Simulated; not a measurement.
Species: the samarium ion Sm3+. Configuration: [Xe] 4f5.

Method: Dirac Kohn-Sham, PBE, spin-unpolarised, spherical densities, finite nucleus; open shells fill j = l - 1/2 first; Fermi nuclear charge, rms radius 5.0819 fm; computed with a radial shooting solver on a logarithmic mesh with Libxc functionals.

Energy parts (hartree):
| part | energy |
|---|---|
| total | -10432.3817 |
| kinetic | 11310.7275 |
| electron-nucleus | -25495.3278 |
| Hartree | 3987.6301 |
| exchange-correlation | -235.4115 |

Orbitals (lengths in bohr, moments of r in powers of bohr):
orbital  occ.  eigenvalue (hartree)   <1/r>      <r^4>      <r^2>
1s1/2       2             -1714.599   68.81  1.318e-06  0.0007049
2s1/2       2             -281.0094   16.35  0.0002114    0.01105
2p1/2       2             -266.4267   16.33  0.0001315   0.008049
2p3/2       4             -244.2744   14.56  0.0001696   0.009292
3s1/2       2             -62.48083   5.944   0.008330    0.07418
3p1/2       2             -56.20257   5.859   0.007630    0.06935
3p3/2       4             -51.71768   5.412   0.009234    0.07655
3d3/2       4             -40.82490   5.285   0.006800    0.06159
3d5/2       6             -39.85108   5.173   0.007215    0.06361
4s1/2       2             -13.33602   2.479     0.2075     0.3778
4p1/2       2             -10.92644   2.374     0.2384     0.3992
4p3/2       4              -9.93810   2.224     0.2876     0.4385
4d3/2       4              -5.96959   2.007     0.4206     0.5085
4d5/2       6              -5.79226   1.970     0.4469     0.5241
4f5/2       5              -1.19676   1.444      2.790      1.049
4f7/2       0              -1.17473   1.429      2.937      1.074
5s1/2       2              -2.60651  0.9664      6.626      2.130
5p1/2       2              -1.93586  0.8608      10.48      2.639
5p3/2       4              -1.79185  0.8104      12.83      2.922
5d3/2       0              -0.90588  0.5832      48.73      5.507
5d5/2       0              -0.89122  0.5736      51.56      5.671
6s1/2       0              -0.80551  0.4029      178.1      11.28
6p1/2       0              -0.63685  0.3534      305.2      14.71
6p3/2       0              -0.60980  0.3402      353.1      15.84

The highest occupied level is 4f5/2 at -32.566 eV. The electron density at the nucleus is 5.332e+05 e/bohr^3. Summed over all electrons, <r^2> = 36.26 bohr^2, which gives a Langevin (diamagnetic) susceptibility term of -28.7 x 10^-6 cm^3/mol.

The calculation behind this needed 0.21 s on one thread (processor not recorded).
